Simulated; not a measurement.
Input (MP2/def2-TZVP):

Input:
```yaml
crystal:
  periodic: [false, false, false]
  atoms:
    - {symbol: Cl, position_ang: [-1.40250737, -0.20014729, 0.02098688]}
    - {symbol: C, position_ang: [-0.03054783, 0.84410807, 0.00883340]}
    - {symbol: Cl, position_ang: [1.41328896, -0.09777321, -0.02410455]}
basis:
  gaussian:
    orbitals: def2-TZVP
magnetization: {spin_polarized: false}
correlation: {method: mp2, electrons: outside_noble_gas}
relax: {f_tol: 0.003, max_steps: 100}
```

End of the output:

```
702 factors; integrals over basis functions are off by at most 2.8e-4 eV
mean field: 0.23 GiB planned
mean field evaluation 64: about -26035.6659 eV, gradient 3.6e-2 eV
mean field -26035.66587016 eV, -956.7930731202 hartree, gradient 1.3e-6 eV, S^2 0.000000; 1 other end points of the search recorded, 0 dependent functions left out; unrestricted orbitals would lower it
11 core orbitals not correlated
reference -26035.66587016 eV, -956.7930731202 hartree; 9, 9 occupied and 85, 85 virtual orbitals, 702 factors
densities: 0.18 GiB planned
second order -13.86140294 eV of doubles, -0.00000000 eV of singles
the calculation of the forces begins
Total energy: -26049.52727310 eV, -957.3024702826 hartree
Atom 0 at    -1.385243    -0.196207     0.020743 Å, force    -0.002408     0.001191     0.000051 eV/Å
Atom 1 at    -0.030308     0.837492     0.008764 Å, force     0.000092    -0.002554    -0.000027 eV/Å
Atom 2 at     1.395785    -0.095097    -0.023792 Å, force     0.002315     0.001363    -0.000024 eV/Å
Dipole moment:     0.009922    -0.274171    -0.002869 e Å
Checks for a lower state left out: cluster_reference
```
